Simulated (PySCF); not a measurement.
Al(H)2(F)(OMe2) (C2H8AlFO), SMILES COC.[F][AlH2] (of its parts, which are bonded in the computed structure), neutral, multiplicity 1.

The structure is a stationary point at ωB97X-D3(BJ)/def2-SVP. The structure was generated by enumeration; whether it is a known compound was not checked.

Method: C-PCM-PBE0/def2-SVP (PySCF).

The values are the electrostatic part of the solvation free energy, E(continuum) − E(gas) at the gas-phase geometry, in a cavity of scaled van der Waals radii (PySCF's table); cavitation and dispersion terms are not included. A continuum can't describe solvent molecules that bind to the metal. In vacuum the orbital gap is 8.17 eV. The dipole moment in vacuum is 5.58 D.

Computed values in water (ε = 78.36), chlorobenzene (ε = 5.70), ethylethanoate (ε = 5.99):
| solvent | ε | ΔG(elec) (kcal/mol) | dipole (D) | gap (eV) |
|---|---|---|---|---|
| water | 78.36 | -9.4 | 6.52 | 8.71 |
| chlorobenzene | 5.70 | -7.7 | 6.34 | 8.65 |
| ethylethanoate | 5.99 | -7.8 | 6.35 | 8.66 |
